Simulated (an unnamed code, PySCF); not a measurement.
CH5F2InS, neutral, multiplicity 1. Atoms are numbered in the order given.

```xyz
10

In     0.1020     0.4765     0.0000
F      1.1241    -0.2004    -1.5708
F      1.1241    -0.2004     1.5708
C     -1.3025     2.1002     0.0000
H     -1.9253     2.0298     0.9013
H     -1.9253     2.0298    -0.9013
H     -0.7475     3.0481     0.0000
S     -0.8166    -2.1974     0.0000
H      0.1230    -2.1470    -0.9825
H      0.1230    -2.1470     0.9825
```
Charge 0, spin multiplicity 1.

The structure is a stationary point at B3LYP-D3(BJ)/def2-SVP. The structure was generated by enumeration; whether it is a known compound was not checked. The def2 effective core potentials stand for the cores of In; spin–orbit coupling is left out.

Vertical ionisation energy (IE) and electron affinity (EA) in eV. Rows of orbital energies are one-electron estimates. Where ΔSCF, EOM or ADC give a negative EA the extra electron is unbound and the value depends on the basis.

```json
[
 {"level": "−ε(HOMO), −ε(LUMO), r2SCAN/def2-TZVP (PySCF)", "IE": "[?]", "EA": "[?]"},
 {"level": "−ε(HOMO), −ε(LUMO), PBE/def2-TZVP (PySCF)", "IE": "7.21", "EA": "2.04"},
 {"level": "ΔSCF, CAM-B3LYP/def2-SVPD (unnamed code), final states of multiplicity 2 and 2", "IE": "10.84", "EA": "-0.11"},
 {"level": "ΔSCF, PBE/def2-SVPD (unnamed code), final states of multiplicity 2 and 2", "IE": "10.05", "EA": "0.10"}
]
```

### Question
Complete the blanks. (Estimate from the structure and the level; the computed values follow.)

### Answer

- −ε(HOMO), −ε(LUMO), r2SCAN/def2-TZVP (PySCF), IE: 7.54
- −ε(HOMO), −ε(LUMO), r2SCAN/def2-TZVP (PySCF), EA: 1.76

### Question
What vertical singlet–triplet gap does ΔSCF give with CAM-B3LYP/def2-SVPD (unnamed code) and with PBE/def2-SVPD (unnamed code)? (The exact figures need the calculation; the answer reports its results.)

### Answer
5.62 and 4.94 eV (triplet above singlet where positive).
